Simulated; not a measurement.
C5H15Si2Te, charge +1, singlet, geometry from GFN2-xTB (a state made from the parent by changing its charge) (all electrons, no relativity). Base run: PBE0/STO-3G.

Input for the program:
Input:
```yaml
crystal:
  periodic: [false, false, false]
  atoms:
    - {symbol: C, position_ang: [1.95084803, 2.23945495, 0.80969155]}
    - {symbol: Si, position_ang: [1.99250483, 0.39831355, 0.36694922]}
    - {symbol: C, position_ang: [3.74316667, -0.30208848, 0.42587202]}
    - {symbol: Te, position_ang: [0.16387073, -1.07846258, -0.23598735]}
    - {symbol: Si, position_ang: [-1.89728743, 0.59387950, -0.11481422]}
    - {symbol: C, position_ang: [-1.50849125, 1.97806375, -1.35965234]}
    - {symbol: C, position_ang: [-3.32893433, -0.52916364, -0.63939321]}
    - {symbol: C, position_ang: [-1.98695200, 1.16253066, 1.69752908]}
    - {symbol: H, position_ang: [0.93882288, 2.62797331, 0.88741374]}
    - {symbol: H, position_ang: [2.47401107, 2.82694245, 0.05725821]}
    - {symbol: H, position_ang: [2.45010685, 2.42053276, 1.75999029]}
    - {symbol: H, position_ang: [4.41328243, 0.25578786, -0.22573038]}
    - {symbol: H, position_ang: [4.15229768, -0.24944174, 1.43314636]}
    - {symbol: H, position_ang: [3.76534205, -1.34339194, 0.11368850]}
    - {symbol: H, position_ang: [-1.33014580, 1.57435102, -2.35255237]}
    - {symbol: H, position_ang: [-0.63912404, 2.56655930, -1.08128800]}
    - {symbol: H, position_ang: [-2.35035908, 2.65948820, -1.43500874]}
    - {symbol: H, position_ang: [-3.44089075, -1.37546140, 0.03382252]}
    - {symbol: H, position_ang: [-4.26926024, 0.01511968, -0.63743018]}
    - {symbol: H, position_ang: [-3.18190932, -0.92202446, -1.64240026]}
    - {symbol: H, position_ang: [-2.85232387, 1.80084632, 1.84739235]}
    - {symbol: H, position_ang: [-2.09068546, 0.31477122, 2.36927122]}
    - {symbol: H, position_ang: [-1.11130901, 1.72451573, 2.00959583]}
basis:
  gaussian:
    orbitals: STO-3G
hamiltonian:
  xc: pbe0
total_charge: 1
```

Each row names what was changed in the base input (with any setting that the change needs).

```csv
change,basis functions,E (Eh),core-seconds (rough)
base,85,-7317.95306,5
basis = 3-21G,134,-7359.22082,10
basis = def2-SV(P),162,-1045.56384,10
basis = def2-SVP,207,-1045.60501,20
basis = def2-SVPD,___,___,30
```

### Question
What belongs in the gaps?

### Answer

- basis = def2-SVPD, basis functions: 303
- basis = def2-SVPD, E (Eh): -1045.62083

Totals compare only among sets that treat the same electrons; sets with core potentials leave the core out.
